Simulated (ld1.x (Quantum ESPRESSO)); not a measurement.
# La (Z = 57): TM pseudisation with PBEsol, scalar-relativistic reference atom.

lanthanum (La), norm-conserving Troullier–Martins (Kleinman–Bylander form), made with ld1.x (Quantum ESPRESSO) 7.5 (PBEsol, scalar-relativistic). Core [Xe], reference 4f0 5d1 6s0 6p0 (charge +2). Waves: 6s (bound, empty): rc 3.45 bohr; 6p (bound, empty): rc 3.35 bohr; 4f (bound, empty): rc 1.00 bohr; 5d (bound): rc 3.10 bohr. Local part: the d channel. Core correction: Bessel-smoothed model core, default radius (core density twice the valence density).

All-electron outer shells of the reference configuration (PBEsol, scalar-relativistic, ld1.x):

```
shell  level (eV)  outermost node (bohr)  outermost maximum (bohr)
   5s      -51.55                   0.77                      1.41
   5p      -34.92                   0.83                      1.58
   4f      -17.01                      –                      0.75
   5d      -14.66                   0.95                      2.13
   6s      -13.39                   1.83                      3.43
   6p       -9.78                   2.13                      4.13
```

What the tests gave:

- Cutoffs needed: 10 Ry and 15 Ry (the cutoffs (Ry, on a coarse ladder) from which the occupation-weighted sum of valence levels, in a spherical-Bessel basis at the reference potential, stays within 10 and 1 mRy of its value at 400 Ry) The cutoffs count occupied waves only; the empty 4f level needs 230 Ry at the loose tolerance.
- Ghost test: ghost states, extra bound levels that the all-electron valence spectrum of the same l lacks: s at -31.5 eV, p at -11.0 eV; a true bound ghost makes a file unfit for plane-wave use (spherical-Bessel basis up to 400 Ry, 20 bohr box)
- Configuration tests: 1 of 7 tests not solved or not reliable; not counted: 4f1 5d0 6s2 6p0 (solver errors, printed error -510 eV)

Generation and tests took about 5.7 s on one core of a shared server CPU.
